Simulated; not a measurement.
Reactions of C3H8Si2, SMILES `C#C[SiH2][SiH2]C`.

Calculated with an electronic-structure code (gas phase, PBE0-D4/def2-TZVP geometries, no zero-point term in ΔE). CCSD(T)/CBS adds triple-zeta CCSD(T) − MP2 to the extrapolated MP2 energy (def2 sets, frozen cores). This one scheme is used for every species. DFT in def2-TZVPP. For Ga, Se outer-core shells are correlated without core-valence functions, which leaves a few kJ/mol of doubt a bond. Scalar relativity is left out up to krypton. Each species was taken in one conformer, which may not be the lowest.

| reaction | ωB97M-V (kJ/mol) | PBE-D4 (kJ/mol) | CCSD/CBS(def2) (kJ/mol) |
| --- | --- | --- | --- |
| `C#C[SiH2][SiH2]C` + `CCO` → `CCO[SiH2]C` + `C#C[SiH3]` | -98 | -70 | -97 |
| `C#C[SiH2][SiH2]C` + `[GaH3]` → `C[SiH3]` + `C#C[SiH2][GaH2]` | -17 | -15 | -19 |
| `C#C[SiH2][SiH2]C` + `CBS` → `CBS[SiH2]C` + `C#C[SiH3]` | -59 | -43 | -57 |
| `C#C[SiH2][SiH2]C` + H₂S → `C#C[SiH2]S` + `C[SiH3]` | -57 | -43 | -55 |
| `C#C[SiH2][SiH2]C` + H₂Se → `C[SiH2][SiH2][SeH]` + `C#C` | -27 | -28 | -29 |
| `C#C[SiH2][SiH2]C` + HCl → `C[SiH2][SiH2]Cl` + `C#C` | -58 | -51 | -57 |
| `C#C[SiH2][SiH2]C` + `B1N[SiH2]1` → `C[SiH2]B1N[SiH2]1` + `C#C[SiH3]` | 5 | 9 | 4 |
| `C#C[SiH2][SiH2]C` + `CCSS[SiH3]` → `C#C[SiH2]S[SiH3]` + `CCS[SiH2]C` | -148 | -124 | -148 |
| `C#C[SiH2][SiH2]C` + `CSS` → `C[SiH2]SSC` + `C#C[SiH3]` | -68 | -54 | -65 |
| `C#C[SiH2][SiH2]C` + `BO` → `BO[SiH2]C#C` + `C[SiH3]` | -87 | -57 | -89 |

Q: Give the CCSD(T)/CBS values in the same order. (Best estimate.)

A: The calculation gave: -94, -18, -57, -54, -29, -55, 4, -146, -66, -85 kJ/mol.

Largest T1 diagnostic: 0.014, for `B1N[SiH2]1`.

Wall-clock times of runs on species here (2 to 15 atoms): PBE-D4/def2-TZVPP single point (25 runs), 0.2 to 12 s each on 2 to 4 threads, plus one NVIDIA H100 GPU for 3 of the runs; PBE0-D4/def2-TZVP vibrational analysis (19 runs), 1.5 s to 9.5 min each on 2 to 4 threads, plus one NVIDIA H100 GPU for one of the runs. They ran on various AMD EPYC, Arm Neoverse and Intel Xeon processors (where recorded). Some hosts and some GPUs were shared, and the program was a development build.
